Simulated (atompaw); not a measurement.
## Plane-wave convergence, PAW (atompaw) potential for americium (Am)

americium, PAW, made with atompaw 4.2.0.5 (PBEsol, scalar-relativistic). Core [Xe] 4f14, reference 5d10 5f6 6s2 6p6 6d0 7s0 7p0 (charge +3). Waves: 6s (bound): rc 1.95 bohr; 7s (bound, empty): rc 1.90 bohr; 6p (bound): rc 2.75 bohr; 7p (bound, empty): rc 2.95 bohr; 5d (bound): rc 1.40 bohr; 6d (bound, empty): rc 2.95 bohr; 5f (bound): rc 2.95 bohr; 5f channel at 3.1 Ry: rc 1.60 bohr. Local part: troulliermartins scheme with l = 4 at -0.5 Ry, radius 2.40 bohr. Core correction: smooth core density matched at 2.90 bohr. Augmentation charge: besselshape compensation charge, radius 2.65 bohr; PAW radius 2.95 bohr; waves and projectors: custom rrkj gramschmidtortho.

The pseudo-atom Hamiltonian at the reference potential is diagonalised in spherical Bessel functions j_l(qr) that vanish at 20 bohr, with q² up to the cutoff. All-electron valence levels (Ry): 6s -5.7209, 7s -1.6744, 6p -3.5843, 7p -1.1978, 5d -10.2381, 6d -1.6843, 5f -2.1743.

Task: How do the lowest levels (Ry) of each channel move with the cutoff, and are there ghosts?

Result:

| cutoff (Ry) | s #1 | s #2 | s #3 | p #1 | p #2 | p #3 | d #1 | d #2 | d #3 | f #1 | f #2 | Σ f·Δε (mRy) |
| --- | --- | --- | --- | --- | --- | --- | --- | --- | --- | --- | --- | --- |
| 8 | -5.6686 | -1.6650 | -0.7705 | -3.5644 | -1.1975 | -0.6069 | -1.6717 | -0.7203 | -0.4232 | -1.9412 | -0.6087 | 87286.8 |
| 15 | -5.7200 | -1.6742 | -0.7736 | -3.5840 | -1.1978 | -0.6070 | -1.6843 | -0.7260 | -0.4260 | -2.1739 | -0.6306 | 85543.8 |
| 25 | -5.7208 | -1.6742 | -0.7737 | -3.5843 | -1.1978 | -0.6075 | -7.6408 | -1.6843 | -0.7257 | -2.1743 | -0.6319 | 25973.6 |
| 40 | -5.7209 | -1.6743 | -0.7739 | -3.5843 | -1.1978 | -0.6075 | -10.1381 | -1.6843 | -0.7258 | -2.1743 | -0.6325 | 1000.5 |
| 60 | -5.7210 | -1.6743 | -0.7739 | -3.5843 | -1.1978 | -0.6075 | -10.2356 | -1.6843 | -0.7258 | -2.1743 | -0.6325 | 24.8 |
| 90 | -5.7210 | -1.6744 | -0.7739 | -3.5843 | -1.1978 | -0.6075 | -10.2378 | -1.6843 | -0.7258 | -2.1743 | -0.6325 | 3.7 |
| 120 | -5.7210 | -1.6744 | -0.7739 | -3.5843 | -1.1978 | -0.6075 | -10.2379 | -1.6843 | -0.7258 | -2.1743 | -0.6325 | 1.8 |
| 180 | -5.7210 | -1.6744 | -0.7739 | -3.5843 | -1.1978 | -0.6075 | -10.2381 | -1.6843 | -0.7258 | -2.1743 | -0.6325 | 0.3 |
| 400 | -5.7210 | -1.6744 | -0.7739 | -3.5843 | -1.1978 | -0.6075 | -10.2381 | -1.6843 | -0.7258 | -2.1743 | -0.6325 | 0.0 |

Result: no extra level below or beside the all-electron valence levels (s, p, d, f tested); 10 mRy is reached at 90 Ry and 1 mRy at 140 Ry.

The atompaw run behind this needed 9.1 s on one thread (processor not recorded).
